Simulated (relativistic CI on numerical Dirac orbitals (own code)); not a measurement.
## Level scheme of Ac75+

Method of calculation: Dirac-Coulomb-Breit CI, KLI orbitals optimised for each configuration, QED by a radiative potential, unscaled Slater integrals (own radial code, finite nucleus).

Configurations in the expansion (outside the closed core [Ne]): 3s2 3p2, 3s2 3p 3d, 3s 3p3, 3s2 3d2, 3p4, 3s 3p2 3d, 3p2 3d2, 3s 3p 3d2, 3p3 3d, 3s2 3d 4s, 3s2 3d 4p, 3s2 3p 4s, 3s 3p 3d 4s, 3p3 4s, 3s2 3p 4p, 3s 3p 3d 4p. Levels of other configurations are missing.

The lowest level is 3s2 3p2 3P_0, with 68 % of that term; Hund's rules for 3s2 3p2 give 3P with J = 0, in agreement.

```csv
No.,Configuration,Term,J,E (10³ cm⁻¹),%,Landé g,Lifetime (s),jj configuration (%)
1,3s2 3p2,3P,0,0.0,68,,,3p1/2^2 (100)
2,3s2 3p2,3P,1,7019.8,100,1.482,2.54e-10,3p1/2 3p3/2 (100)
3,3s2 3p2,1D,2,7111.3,65,1.149,6.05e-09,3p1/2 3p3/2 (100)
4,3s 3p3,3P°,2,8884.9,48,1.490,2.03e-11,3s 3p3/2 (97)
5,3s 3p3,3D°,1,9138.1,24,1.039,3.48e-13,3s 3p3/2 (75)
6,3s2 3p 3d,3F°,2,9260.7,74,0.749,5.57e-11,3p1/2 3d3/2 (99)
7,3s2 3p 3d,3D°,1,9767.0,39,0.896,3.94e-14,3p1/2 3d3/2 (75)
8,3s2 3p 3d,3P°,2,11006.1,47,1.274,1.17e-12,3p1/2 3d5/2 (99)
9,3s2 3p 3d,3F°,3,11027.7,48,1.093,1.59e-12,3p1/2 3d5/2 (100)
10,3s 3p2 3d,3D,1,11175.2,47,0.457,1.03e-11,3s 3p1/2^2 3d3/2 (100)
11,3s 3p2 3d,3D,2,11254.8,30,1.100,1.06e-11,3s 3p1/2^2 3d3/2 (99)
12,3s 3p2 3d,3D,3,12875.9,38,1.326,1.48e-12,3s 3p1/2^2 3d5/2 (99)
13,3s 3p2 3d,3D,2,13023.5,26,1.031,1.38e-12,3s 3p1/2^2 3d5/2 (99)
14,3s2 3p2,3P,2,14210.4,65,1.308,4.98e-11,3p3/2^2 (99)
15,3s2 3p2,1S,0,14418.6,67,,6.79e-11,3p3/2^2 (99)
16,3s 3p3,3D°,2,15786.4,49,1.517,3.84e-13,3s 3p1/2 3p3/2^2 (95)
17,3s 3p3,3D°,3,15989.5,95,1.303,5.48e-13,3s 3p1/2 3p3/2^2 (95)
18,3s 3p3,3P°,0,16084.1,81,,3.38e-13,3s 3p1/2 3p3/2^2 (81)
19,3s 3p3,1D°,2,16223.7,49,1.090,1.68e-13,3s 3p1/2 3p3/2^2 (64)
20,3s 3p3,3P°,1,16246.4,27,1.249,2.14e-13,3s 3p1/2 3p3/2^2 (74)
21,3s 3p3,3P°,1,16384.8,32,1.320,5.82e-14,3s 3p1/2 3p3/2^2 (98)
22,3s2 3p 3d,3F°,3,16670.4,48,1.065,8.95e-14,3p3/2 3d3/2 (95)
23,3s2 3p 3d,3P°,1,16762.0,40,1.119,4.46e-14,3p3/2 3d3/2 (75)
24,3s2 3p 3d,3P°,0,16766.9,81,,5.64e-14,3p3/2 3d3/2 (81)
25,3s2 3p 3d,3D°,2,16773.5,33,1.050,3.60e-14,3p3/2 3d3/2 (60)
26,3s 3p2 3d,5F,2,17899.5,33,1.109,1.34e-12,3s 3p1/2 3p3/2 3d3/2 (84)
27,3s 3p2 3d,5D,0,17950.2,77,,6.04e-12,3s 3p1/2 3p3/2 3d3/2 (96)
28,3s2 3p 3d,3F°,4,17958.1,99,1.230,1.34e-10,3p3/2 3d5/2 (99)
29,3s 3p2 3d,5D,1,17975.0,49,1.101,3.07e-12,3s 3p1/2 3p3/2 3d3/2 (100)
30,3s 3p2 3d,5F,3,18037.6,41,1.110,2.74e-12,3s 3p1/2 3p3/2 3d3/2 (99)
31,3s2 3p 3d,1D°,2,18068.3,43,1.208,1.75e-12,3p3/2 3d5/2 (98)
32,3p4,3P,2,18167.1,35,1.228,1.91e-13,3p3/2^2 (53)
33,3s 3p2 3d,3G,4,18220.6,32,1.132,1.25e-11,3s 3p1/2 3p3/2 3d3/2 (98)
34,3s2 3p 3d,3D°,3,18277.4,65,1.205,6.85e-13,3p3/2 3d5/2 (97)
35,3p4,1S,0,18324.2,42,,1.63e-13,3p3/2^2 (64)
36,3s 3p2 3d,3F,2,18353.4,52,0.904,1.63e-13,3s 3p1/2 3p3/2 3d3/2 (85)
37,3s2 3p 3d,1P°,1,18391.4,61,1.069,9.38e-13,3p3/2 3d5/2 (98)
38,3s 3p2 3d,3D,3,18443.5,32,1.193,8.21e-14,3s 3p1/2 3p3/2 3d3/2 (98)
39,3s 3p2 3d,3P,1,18492.9,27,1.552,7.67e-14,3s 3p1/2 3p3/2 3d3/2 (99)
40,3s 3p2 3d,3G,3,18528.8,39,0.979,7.29e-14,3s 3p1/2 3p3/2 3d3/2 (99)
41,3s 3p2 3d,3D,1,18540.1,47,0.871,6.50e-14,3s 3p1/2 3p3/2 3d3/2 (99)
42,3s 3p2 3d,3D,2,18546.9,26,1.309,5.03e-14,3s 3p1/2 3p3/2 3d3/2 (82)
43,3s 3p2 3d,3F,2,18806.7,26,0.963,4.01e-14,3s 3p1/2 3p3/2 3d3/2 (62)
44,3s 3p2 3d,3D,1,18833.6,39,0.981,3.66e-14,3s 3p1/2 3p3/2 3d3/2 (98)
45,3s 3p2 3d,3P,0,18863.7,38,,4.76e-14,3s 3p1/2 3p3/2 3d3/2 (41)
```

Energies count from the lowest computed level; ° marks odd parity; lifetimes are radiative, by E1, M1, E2, M2 decay to levels of this space only. Filled j subshells are mostly left out of the jj labels.

The mean weight of the leading LS term, summed over parents, in these 45 levels is 49 %, and that of the leading jj configuration (from the same eigenvectors) 89 %, so jj coupling describes them better and the LS labels are nominal.

At this charge energies of transitions that change n are usually good to better than 1 %, and those within a shell (Δn = 0) to a few per cent.

LS names give the leading component of a level, which can be under half, so a name can repeat, a term be missing and a line seem to break the LS rules.

Time and hardware: the run behind this needed 0.49 s on one thread (processor not recorded).
